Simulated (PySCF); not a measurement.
## Frontier levels across methods

Species: C3H6GeO.
Z-matrix (Å and degrees, PBE0-D3(BJ)/def2-SVP geometry), rows numbered from 1:
```
C 
C   1  1.3363
Ge  2  1.9387  1  123.39
C   3  2.0055  2  107.79  1  -109.41
O   4  1.2012  3  122.66  2  -103.55
H   1  1.0957  2  122.02  3    -1.76
H   1  1.0961  2  121.87  3   178.57
H   2  1.0971  1  118.97  3  -178.34
H   3  1.5363  2  111.80  1   132.34
H   3  1.5422  2  108.40  1     8.61
H   4  1.1273  3  116.99  2    74.66
```

Basis pcSseg-2 throughout (PySCF), one geometry. The structure is a single PBE0-D3(BJ)/def2-SVP conformer in the gas phase; no vibrational or solvent corrections. The calculation is non-relativistic, for germanium too.

How do the orbital energies, the gap and the dipole change with the method?

| method | kind | HOMO (eV) | LUMO (eV) | gap (eV) | μ (D) | SCF cycles |
| --- | --- | --- | --- | --- | --- | --- |
| BLYP | GGA | -5.47 | -2.58 | 2.90 | 2.40 | 15 |
| OPBE | GGA | -5.51 | -2.60 | 2.92 | 2.31 | 14 |
| PBE | GGA | -5.56 | -2.72 | 2.84 | 2.36 | 15 |
| B97-D | GGA | -5.57 | -2.61 | 2.97 | 2.41 | 14 |
| BP86 | GGA | -5.67 | -2.79 | 2.88 | 2.38 | 16 |
| KT2 | GGA | -5.69 | -2.65 | 3.03 | 2.41 | 14 |
| LDA | LDA | -5.70 | -2.98 | 2.72 | 2.41 | 15 |
| KT3 | GGA | -5.70 | -2.62 | 3.07 | 2.39 | 14 |
| B97-2 | global hybrid | -6.65 | -1.64 | 5.01 | 2.59 | 13 |
| B3LYP | global hybrid | -6.70 | -1.83 | 4.87 | 2.60 | 13 |
| PBE0 | global hybrid | -6.90 | -1.58 | 5.32 | 2.60 | 13 |
| mPW1PW91 | global hybrid | -6.93 | -1.58 | 5.35 | 2.61 | 13 |
| BHandHLYP | global hybrid | -8.19 | -0.39 | 7.80 | 2.86 | 13 |
| CAM-B3LYP | range-separated hybrid | -8.26 | -0.38 | 7.88 | 2.72 | 13 |
| wB97X-D | range-separated hybrid | -8.71 | 0.30 | 9.01 | 2.67 | 13 |
| LC-wPBE | range-separated hybrid | -9.50 | 0.86 | 10.36 | 2.74 | 13 |
| HF | Hartree–Fock | -10.10 | 2.28 | 12.38 | 3.18 | 12 |

The HOMO spans 4.63 eV, from BLYP down to HF, and the gap runs from 2.72 eV (LDA) to 12.38 eV (HF). Over the methods BLYP (0 %), OPBE (0 %), PBE (0 %), B97-D (0 %), BP86 (0 %), KT2 (0 %), LDA (0 %), KT3 (0 %), B97-2 (21 %), B3LYP (20 %), PBE0 (25 %), mPW1PW91 (25 %), BHandHLYP (50 %), HF (100 %), a straight line through the gap against the share of exact exchange rises by 0.95 eV for each 10 % (correlation coefficient 0.999). The dipole ranges from 2.31 D (OPBE) to 3.18 D (HF). This basis has no diffuse functions.

Run times: 17 timed runs behind this (inputs of 11 atoms) took 27 to 68 s of wall time each (median 52 s), on one thread of Arm Neoverse V1. Among them: HF/pcSseg-2 NMR shielding, 27 s; B97-2/pcSseg-2 NMR shielding, 40 s; LDA/pcSseg-2 NMR shielding, 47 s; KT3/pcSseg-2 NMR shielding, 53 s; PBE/pcSseg-2 NMR shielding, 54 s; LC-wPBE/pcSseg-2 NMR shielding, 68 s. This isn't a like-for-like benchmark. The hosts were shared, so the times are rough.
